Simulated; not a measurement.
Problem. Method: scalar-relativistic Kohn-Sham, PBE, spin-polarised, spherical densities, finite nucleus; open shells are filled with parallel spins first (spin-orbit coupling, left out, can overturn this in heavy ions); Fermi nuclear charge, rms radius of each element as measured or else 0.836 A^(1/3) + 0.57 fm; computed with a radial shooting solver on a logarithmic mesh with Libxc functionals. Response by self-consistent Sternheimer equations with the Hartree and adiabatic LDA kernel, the relativistic mass of each level held fixed and spin-orbit coupling left out. For heavy and open-shell atoms this level of theory can miss by tens of per cent. Estimate the static dipole polarisabilities of Cm ([Rn] 5f7 6d1 7s2) and Cl+ ([Ne] 3s2 3p4) and the C6 coefficients of the three pairs.

Solution. alpha = 135.4 and 8.809 bohr^3; C6 = 2053 (Cm-Cm), 244.4 (Cm-Cl+), 41.63 (Cl+-Cl+) hartree bohr^6.

Of two timed runs behind this, the shorter needed 0.69 s of wall time and the longer 3.7 s, on one thread (processor not recorded).
